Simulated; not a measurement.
One change: `C[O][In]([CH3])[SH]` becomes `C[O][In]([CH3])[CH](C)C`.

PBE0-D4/def2-TZVP geometries, multiplicity 1. Each molecule was computed in one conformer, which needn't be the lowest.

Elements past krypton have def2 core potentials.

| property | `C[O][In]([CH3])[SH]` |
| --- | --- |
| HOMO–LUMO gap (B3LYP/def2-TZVPP) / eV | 5.68 |
| LUMO energy (ωB97M-V/def2-TZVPP) / eV | 0.56 |
| LUMO energy (PBE0/def2-TZVPP) / eV | -0.91 |
| HOMO–LUMO gap (PBE/def2-TZVPP) / eV | 3.97 |
| HOMO energy (PBE/def2-TZVPP) / eV | -5.75 |
| size of the dipole moment (ωB97M-V/def2-TZVPP) / D | 2.65 |

Problem. Give the same properties after the change, and the shifts. (Estimate.)

Solution. The program gave:
```csv
property,`C[O][In]([CH3])[CH](C)C`,shift
HOMO–LUMO gap (B3LYP/def2-TZVPP) / eV,5.52,-0.16
LUMO energy (ωB97M-V/def2-TZVPP) / eV,0.51,-0.05
LUMO energy (PBE0/def2-TZVPP) / eV,-0.80,0.11
HOMO–LUMO gap (PBE/def2-TZVPP) / eV,3.88,-0.09
HOMO energy (PBE/def2-TZVPP) / eV,-5.38,0.37
size of the dipole moment (ωB97M-V/def2-TZVPP) / D,2.39,-0.26
```

With PBE0 the HOMO rises by 0.34 eV and the LUMO rises by 0.11 eV, so the gap narrows by about 0.23 eV. PBE moves the HOMO by 0.37 eV and ωB97M-V by 0.39 eV. Dipoles are sizes alone; their direction can turn.

B3LYP here is the variant with VWN-RPA as its local correlation; programs differ in this.

Positive LUMOs are unbound, so they and the gaps depend on the basis.

Wall-clock times of runs on species here (12 to 20 atoms): PBE0-D4/def2-TZVPP single point (2 runs), 3 to 4.6 s each; B97M-V/def2-TZVPP single point (2 runs), 5.5 to 7 s each; wB97M-V/def2-TZVPP single point (2 runs), 4.5 to 11 s each; PBE0-D4/def2-TZVP relaxation (2 runs), 45 to 53 s each; PBE0-D4/def2-TZVP vibrational analysis, 90 s. They ran on one NVIDIA H100 GPU, with 2 threads of AMD EPYC 7R13. The hosts and some GPUs were shared, and the program was a development build.
